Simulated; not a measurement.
Species: Fr+. Configuration: [Rn]. Method: Dirac Kohn-Sham, PBE, spin-unpolarised, spherical densities, point nucleus; computed with a radial shooting solver on a logarithmic mesh with Libxc functionals.

Normalised radial functions P(r) = r R(r) (large component), r in bohr:

r	5p3/2	5d5/2
0.001048	0.0025	0.0000
0.001421	0.0044	0.0000
0.00191	0.0075	0.0001
0.002589	0.0130	0.0002
0.003508	0.0222	0.0004
0.004717	0.0369	0.0008
0.006393	0.0609	0.0020
0.008664	0.0976	0.0045
0.01165	0.1491	0.0098
0.01579	0.2180	0.0213
0.02123	0.2926	0.0436
0.02877	0.3513	0.0861
0.03899	0.3432	0.1577
0.05241	0.2139	0.2573
0.07104	-0.0640	0.3670
0.09627	-0.3853	0.4151
0.1294	-0.4913	0.3009
0.1754	-0.1556	-0.0356
0.2358	0.4489	-0.4418
0.3196	0.7152	-0.5930
0.4332	0.1489	-0.2112
0.5824	-0.7983	0.4995
0.7893	-1.2830	1.0514
1.061	-0.9987	1.0669
1.438	-0.4461	0.6902
1.949	-0.1137	0.2960
2.621	-0.0160	0.0841
3.552	-0.0009	0.0134
4.814	0.0000	0.0010
6.472	0.0000	0.0000

5p3/2: eigenvalue -139.10 eV, 3 radial nodes at r = 0.0669, 0.190, 0.454 bohr, <r> = 0.872 bohr, 90 % of the charge inside 1.25 bohr. 5d5/2: eigenvalue -60.524 eV, 2 radial nodes at r = 0.171, 0.476 bohr, <r> = 1.05 bohr, 90 % of the charge inside 1.55 bohr.

Cost: the calculation behind this took 0.42 s of wall time on one thread (processor not recorded).
